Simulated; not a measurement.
Species: Yb+. Configuration: [Xe] 4f14 6s1. Method: scalar-relativistic Kohn-Sham, PBE, spin-polarised, spherical densities, finite nucleus; open shells are filled with parallel spins first (spin-orbit coupling, left out, can overturn this in heavy ions); Fermi nuclear charge, rms radius 5.3108 fm; computed with a radial shooting solver on a logarithmic mesh with Libxc functionals.

Unscreened Slater integrals over Kohn-Sham orbitals (hartree). They are taken over the spin-up orbitals.

\begin{tabular}{lr}
integral & value \\ \hline
F0(6s,6s) & 0.25570 \\
F0(6s,4f) & 0.33295 \\
G3(6s,4f) & 0.012146 \\
F0(6s,5p) & 0.31840 \\
G1(6s,5p) & 0.025322 \\
F0(6s,5s) & 0.32378 \\
G0(6s,5s) & 0.012590 \\
F0(4f,4f) & 1.2110 \\
F2(4f,4f) & 0.55729 \\
F4(4f,4f) & 0.34643 \\
F6(4f,4f) & 0.24837 \\
F0(4f,5p) & 0.74727 \\
F2(4f,5p) & 0.24907 \\
G2(4f,5p) & 0.13492 \\
G4(4f,5p) & 0.10169 \\
F0(4f,5s) & 0.85843 \\
G3(4f,5s) & 0.16047 \\
F0(5p,5p) & 0.62212 \\
F2(5p,5p) & 0.33240 \\
F0(5p,5s) & 0.67399 \\
G1(5p,5s) & 0.44406 \\
F0(5s,5s) & 0.74454 \\
\end{tabular}

Run time: the calculation behind this took 0.34 s of wall time on one thread (processor not recorded).
